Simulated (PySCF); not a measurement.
Labels have come off several samples. The candidates:

A. `C[C@@H](F)[Si@H](C=O)C(=O)O`
B. SMILES C(/[SiH2]C)(F)=C\C(F)(F)F
C. SMILES [SiH3]C/C=C/CCCl

Spectrum 1. 1H NMR (500 MHz, computed): δ 5.94 (m, 1H), 5.47 (m, 1H), 3.81 (t, 3H), 3.37 (t, 2H), 2.45 (m, 2H), 1.73 (m, 2H). 13C{1H} NMR (computed): δ 138.8 (CH), 132.3 (CH), 49.7 (CH2), 43.6 (CH2), 18.9 (CH2).

Spectrum 2. 1H NMR (500 MHz, computed): δ 5.64 (m, 1H), 4.39 (m, 2H), 0.49 (t, 3H). 13C{1H} NMR (computed): δ 186.6 (C), 131.0 (C), 121.8 (CH), -7.2 (CH3).

Spectrum 3. 1H NMR (500 MHz, computed): δ 12.28 (m, 1H), 6.74 (br s, 1H), 5.44 (m, 1H), 4.59 (m, 1H), 1.71 (m, 3H). 13C{1H} NMR (computed): δ 239.8 (CH), 180.5 (C), 90.1 (CH), 22.0 (CH3).

Averaged over atoms made equivalent by symmetry, fast rotation or ring inversion, isolated molecule, no relativistic terms, single conformer. Shielding tensors at PBE0/pcSseg-1 (GIAO); GFN2-xTB structure; PySCF 2.14.0 with density-fitted response routines.

Referencing at the same level of theory: TMS for 1H (σref 31.72) and 13C (σref 186.93). Splittings of carbon signals by F and P are missing where no couplings were computed. Where no couplings were computed, multiplicities follow the n + 1 count of equivalent neighbours, and m marks all less simple cases (inequivalent or close neighbours, rings, F or P nearby). Acid and N–H amide carbonyl carbons lie up to 10 ppm further downfield in solution (hydrogen bonding). Shifts are as computed. Against solution values, carbons near 30 ppm lie about +3 ppm off and those near 130 ppm about +5 ppm; carbons on Cl a further +6 ppm. Of 1309 compounds with measured shifts, 239 miss one by over three times the rms of a fit or turn the order of signals round; such compounds aren't used in these exercises. Carbons bonded to Cl come out too deshielded. OH and NH positions are gas-phase values without hydrogen bonding to other molecules.

Problem. Which spectrum belongs to which compound?

Solution. 1–C, 2–B, 3–A.

- Spectrum 1 (C): 5 13C signals; δC 138.8 is an alkene CH; δC 132.3 is an alkene CH.
- Spectrum 2 (B): 4 13C signals; δC 131.0 is a CF3 carbon; δC 121.8 is an alkene CH.
- Spectrum 3 (A): 4 13C signals; δC 90.1 is an sp3 CH bonded to F and Si; δC 22.0 is a methyl carbon.

Run times: 3 timed runs behind this (PBE0/pcSseg-1 NMR shielding; inputs of 15 to 18 atoms) took 57 to 67 s of wall time each, on one thread of Arm Neoverse N1. The hosts were shared with other jobs.
